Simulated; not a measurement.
All-electron atom: Lr47+ in [Kr] 4d10 4f10. Method: Dirac Kohn-Sham, BLYP, spin-unpolarised, spherical densities, finite nucleus; open shells fill j = l - 1/2 first; Fermi nuclear charge, rms radius 5.95 fm (estimated from 0.836 A^(1/3) + 0.57 fm); computed with a radial shooting solver on a logarithmic mesh with Libxc functionals.

Normalised radial functions P(r) = r R(r) (large component), r in bohr:

| r | 4p3/2 | 4d3/2 | 4f5/2 |
|---|---|---|---|
| 0.001005 | 0.0101 | 0.0003 | 0.0000 |
| 0.001133 | 0.0125 | 0.0004 | 0.0000 |
| 0.001277 | 0.0155 | 0.0006 | 0.0000 |
| 0.00144 | 0.0191 | 0.0007 | 0.0000 |
| 0.001624 | 0.0237 | 0.0009 | 0.0000 |
| 0.001831 | 0.0293 | 0.0012 | 0.0000 |
| 0.002064 | 0.0361 | 0.0016 | 0.0000 |
| 0.002327 | 0.0444 | 0.0020 | 0.0000 |
| 0.002624 | 0.0546 | 0.0026 | 0.0000 |
| 0.002958 | 0.0670 | 0.0034 | 0.0000 |
| 0.003336 | 0.0821 | 0.0045 | 0.0000 |
| 0.003761 | 0.1002 | 0.0058 | 0.0000 |
| 0.00424 | 0.1219 | 0.0076 | 0.0001 |
| 0.004781 | 0.1479 | 0.0100 | 0.0001 |
| 0.00539 | 0.1788 | 0.0131 | 0.0001 |
| 0.006078 | 0.2151 | 0.0173 | 0.0002 |
| 0.006853 | 0.2575 | 0.0227 | 0.0003 |
| 0.007726 | 0.3065 | 0.0299 | 0.0004 |
| 0.008711 | 0.3626 | 0.0392 | 0.0006 |
| 0.009822 | 0.4256 | 0.0515 | 0.0010 |
| 0.01107 | 0.4954 | 0.0674 | 0.0014 |
| 0.01249 | 0.5709 | 0.0881 | 0.0022 |
| 0.01408 | 0.6505 | 0.1147 | 0.0032 |
| 0.01587 | 0.7312 | 0.1486 | 0.0049 |
| 0.0179 | 0.8090 | 0.1914 | 0.0073 |
| 0.02018 | 0.8783 | 0.2450 | 0.0108 |
| 0.02275 | 0.9319 | 0.3111 | 0.0160 |
| 0.02565 | 0.9611 | 0.3913 | 0.0236 |
| 0.02892 | 0.9559 | 0.4866 | 0.0345 |
| 0.03261 | 0.9060 | 0.5973 | 0.0501 |
| 0.03677 | 0.8016 | 0.7220 | 0.0721 |
| 0.04146 | 0.6357 | 0.8572 | 0.1028 |
| 0.04674 | 0.4055 | 0.9965 | 0.1450 |
| 0.0527 | 0.1159 | 1.1299 | 0.2019 |
| 0.05942 | -0.2185 | 1.2433 | 0.2772 |
| 0.067 | -0.5717 | 1.3191 | 0.3748 |
| 0.07554 | -0.9061 | 1.3363 | 0.4980 |
| 0.08517 | -1.1744 | 1.2736 | 0.6493 |
| 0.09603 | -1.3258 | 1.1121 | 0.8288 |
| 0.1083 | -1.3143 | 0.8402 | 1.0336 |
| 0.1221 | -1.1100 | 0.4583 | 1.2565 |
| 0.1376 | -0.7102 | -0.0165 | 1.4852 |
| 0.1552 | -0.1475 | -0.5485 | 1.7025 |
| 0.175 | 0.5098 | -1.0853 | 1.8871 |
| 0.1973 | 1.1663 | -1.5643 | 2.0165 |
| 0.2224 | 1.7184 | -1.9239 | 2.0700 |
| 0.2508 | 2.0779 | -2.1163 | 2.0334 |
| 0.2828 | 2.1957 | -2.1206 | 1.9033 |
| 0.3188 | 2.0748 | -1.9492 | 1.6893 |
| 0.3595 | 1.7677 | -1.6450 | 1.4136 |
| 0.4053 | 1.3590 | -1.2708 | 1.1074 |
| 0.457 | 0.9390 | -0.8932 | 0.8052 |
| 0.5152 | 0.5789 | -0.5664 | 0.5381 |
| 0.5809 | 0.3153 | -0.3207 | 0.3268 |
| 0.655 | 0.1499 | -0.1602 | 0.1782 |
| 0.7385 | 0.0614 | -0.0697 | 0.0862 |
| 0.8327 | 0.0214 | -0.0261 | 0.0365 |
| 0.9388 | 0.0062 | -0.0082 | 0.0132 |

4p3/2: eigenvalue -3262.8 eV, 2 radial nodes at r = 0.0550, 0.160 bohr, <r> = 0.290 bohr, 90 % of the charge inside 0.417 bohr. 4d3/2: eigenvalue -2955.3 eV, 1 radial node at r = 0.137 bohr, <r> = 0.280 bohr, 90 % of the charge inside 0.411 bohr. 4f5/2: eigenvalue -2475.2 eV, 0 radial nodes, <r> = 0.265 bohr, 90 % of the charge inside 0.399 bohr.

Timing: the calculation behind this took 0.12 s of wall time on one thread (processor not recorded).
